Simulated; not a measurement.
Calculation: frozen-core CCSD(T)/cc-pVTZ // B3LYP-D3(BJ)/def2-TZVP run with an electronic-structure code.

Input:
```yaml
crystal:
  periodic: [false, false, false]
  atoms:
    - { symbol: Al, position_ang: [-0.653492, -0.088922, -0.02993] }
    - { symbol: S, position_ang: [1.450081, -0.670413, 0.144747] }
    - { symbol: H, position_ang: [-1.017888, 1.434653, -0.185434] }
    - { symbol: H, position_ang: [-1.70472, -1.257708, 0.011007] }
    - { symbol: H, position_ang: [1.91618, 0.588069, 0.061602] }
basis:
  gaussian: { orbitals: cc-pVTZ }
correlation:
  method: ccsd_t
```

Output:

```
WARN dft: RAYON_NUM_THREADS=2 ignored (pool sized by the plan → 2); use --threads N
Functional definition: HF
636 factors; integrals over basis functions are off by at most 1.1e-3 eV
mean field evaluation 1: about -17448.5812 eV, gradient 1.4e1 eV
mean field evaluation 2: about -17448.5885 eV, gradient 1.4e1 eV
mean field evaluation 4: about -17449.4893 eV, gradient 1.6e0 eV
mean field evaluation 8: about -17449.5052 eV, gradient 5.1e-4 eV
mean field evaluation 16: about -17449.5044 eV, gradient 3.1e-1 eV
mean field -17449.50522260 eV, -641.2574892313 hartree, gradient 3.2e-6 eV, S^2 0.000000; 0 other end points of the search recorded, 0 dependent functions left out
10 core orbitals not correlated
reference -17449.50522260 eV, -641.2574892313 hartree; 6, 6 occupied and 94, 94 virtual orbitals, 636 factors
second order -7.13759811 eV of doubles, -0.00000000 eV of singles
cycle   1  -7.80683701 eV  change   -6.7e-1 eV  update   6.5e-2
cycle   2  -8.06835538 eV  change   -2.6e-1 eV  update   2.1e-2
cycle   3  -8.09094311 eV  change   -2.3e-2 eV  update   7.3e-3
cycle   4  -8.08853963 eV  change    2.4e-3 eV  update   2.5e-3
cycle   5  -8.08786421 eV  change    6.8e-4 eV  update   9.8e-4
cycle   6  -8.08772209 eV  change    1.4e-4 eV  update   3.3e-4
cycle   7  -8.08775767 eV  change   -3.6e-5 eV  update   1.0e-4
cycle   8  -8.08778626 eV  change   -2.9e-5 eV  update   3.7e-5
cycle   9  -8.08777991 eV  change    6.3e-6 eV  update   1.1e-5
perturbative correction -0.30378957 eV, -0.0111640608 hartree
Total energy: -17457.89679209 eV, -641.5658737217 hartree
```

Cost: about 5 core-seconds (a rough figure).
